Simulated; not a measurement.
Program: an electronic-structure code.

input.yaml

```yaml
crystal:
  periodic: [false, false, false]
  atoms:
    - { symbol: Si, position_ang: [-0.207225, 0.186585, -0.597153] }
    - { symbol: F, position_ang: [0.005232, -0.668777, 0.78633] }
    - { symbol: H, position_ang: [1.127643, 0.510162, -1.137567] }
    - { symbol: O, position_ang: [-0.950284, 1.620001, -0.265247] }
    - { symbol: H, position_ang: [-1.880697, 1.619143, -0.010443] }
    - { symbol: H, position_ang: [-1.025329, -0.687092, -1.476819] }
    - { symbol: Br, position_ang: [1.946749, -2.549938, 2.959558] }
    - { symbol: H, position_ang: [1.130411, -1.744182, 2.099641] }
basis:
  gaussian: { orbitals: def2-SVP }
hamiltonian:
  xc: b3lyp
neb:
  order_check: false
  images: 7
  f_tol: 0.03
  max_iterations: 8
  max_displacement: 0.5
  optimiser: lbfgs
  final_atoms:
    - { symbol: Si, position_ang: [0.0007702, -0.43748509, -0.74274447] }
    - { symbol: F, position_ang: [0.32805611, 0.61378167, 2.334973] }
    - { symbol: H, position_ang: [1.25666205, 0.28652223, -1.06052504] }
    - { symbol: O, position_ang: [-1.13738191, 0.48292562, 0.00514614] }
    - { symbol: H, position_ang: [-0.86909514, 0.84196423, 0.87008676] }
    - { symbol: H, position_ang: [-0.61303484, -1.07709864, -1.92495176] }
    - { symbol: Br, position_ang: [0.65995813, -2.12599935, 0.65677069] }
    - { symbol: H, position_ang: [0.52056541, -0.29870869, 2.21954468] }
  initial_path:
    images:
      - { positions_ang: [[-0.207225, 0.186585, -0.597153], [0.005232, -0.668777, 0.78633], [1.127643, 0.510162, -1.137567], [-0.950284, 1.620001, -0.265247], [-1.880697, 1.619143, -0.010443], [-1.025329, -0.687092, -1.476819], [1.946749, -2.549938, 2.959558], [1.130411, -1.744182, 2.099641]] }
      - { positions_ang: [[-0.15556092, 0.14799265, -0.4412665], [-0.00556263, -0.54985062, 1.07797376], [1.19192115, 0.41401011, -0.95952977], [-0.91787699, 1.57427874, -0.29607164], [-1.85223316, 1.51638945, -0.17224168], [-0.92991523, -0.7934821, -1.26000668], [1.811405, -2.43263546, 2.37850461], [1.00432277, -1.59080078, 2.03093789]] }
      - { positions_ang: [[-0.10389683, 0.10940031, -0.28537999], [-0.01635726, -0.43092423, 1.36961753], [1.25619929, 0.31785823, -0.78149254], [-0.88546997, 1.52855647, -0.32689627], [-1.82376932, 1.4136359, -0.33404036], [-0.83450145, -0.89987219, -1.04319436], [1.676061, -2.31533292, 1.79745121], [0.87823455, -1.43741956, 1.96223479]] }
      - { positions_ang: [[-0.05223275, 0.07080796, -0.12949349], [-0.02715189, -0.31199785, 1.66126129], [1.32047744, 0.22170634, -0.60345531], [-0.85306296, 1.48283421, -0.35772091], [-1.79530547, 1.31088234, -0.49583905], [-0.73908768, -1.00626229, -0.82638204], [1.54071699, -2.19803038, 1.21639782], [0.75214632, -1.28403834, 1.89353168]] }
      - { positions_ang: [[-0.00056866, 0.03221561, 0.02639301], [-0.03794652, -0.19307146, 1.95290505], [1.38475559, 0.12555446, -0.42541808], [-0.82065595, 1.43711195, -0.38854554], [-1.76684163, 1.20812879, -0.65763773], [-0.6436739, -1.11265239, -0.60956972], [1.40537299, -2.08072784, 0.63534443], [0.62605809, -1.13065712, 1.82482858]] }
      - { positions_ang: [[-0.00023395, -0.08520956, -0.16589136], [0.05355414, 0.00864182, 2.04842204], [1.3527322, 0.1657964, -0.58419482], [-0.89983744, 1.19856537, -0.29012262], [-1.54240501, 1.11658765, -0.27570661], [-0.63601414, -1.10376395, -0.93841523], [1.21901928, -2.09204572, 0.640701], [0.59968492, -0.92267002, 1.9235076]] }
      - { positions_ang: [[0.00010077, -0.20263474, -0.35817573], [0.14505479, 0.21035511, 2.14393903], [1.32070882, 0.20603835, -0.74297156], [-0.97901893, 0.96001878, -0.1916997], [-1.31796838, 1.02504651, 0.10622451], [-0.62835437, -1.09487551, -1.26726074], [1.03266556, -2.10336359, 0.64605756], [0.57331175, -0.71468291, 2.02218663]] }
      - { positions_ang: [[0.00043548, -0.32005991, -0.5504601], [0.23655545, 0.41206839, 2.23945601], [1.28868543, 0.24628029, -0.9017483], [-1.05820042, 0.7214722, -0.09327678], [-1.09353176, 0.93350537, 0.48815564], [-0.62069461, -1.08598707, -1.59610625], [0.84631184, -2.11468147, 0.65141413], [0.54693858, -0.5066958, 2.12086565]] }
      - { positions_ang: [[0.0007702, -0.43748509, -0.74274447], [0.32805611, 0.61378167, 2.334973], [1.25666205, 0.28652223, -1.06052504], [-1.13738191, 0.48292562, 0.00514614], [-0.86909514, 0.84196423, 0.87008676], [-0.61303484, -1.07709864, -1.92495176], [0.65995813, -2.12599935, 0.65677069], [0.52056541, -0.29870869, 2.21954468]] }
  spring: -5.0
```

Command:

```bash
$ dft run input.yaml --threads 2 --pin off --max-ram 3072MiB --backend cpu --events-out ev --progress --plain --runs-dir out
```

Question: Does this input run?

Answer: The program refused the input.

```
Error: invalid value for `neb.spring`: must be finite and > 0; got -5 eV/Å²
```

The B3LYP/def2-SVP path search behind this (8 atoms in its input) lasted 0.02 s of wall time on 2 threads of AMD EPYC 9R45 (Zen 5). The host was shared, and the program was a development build.
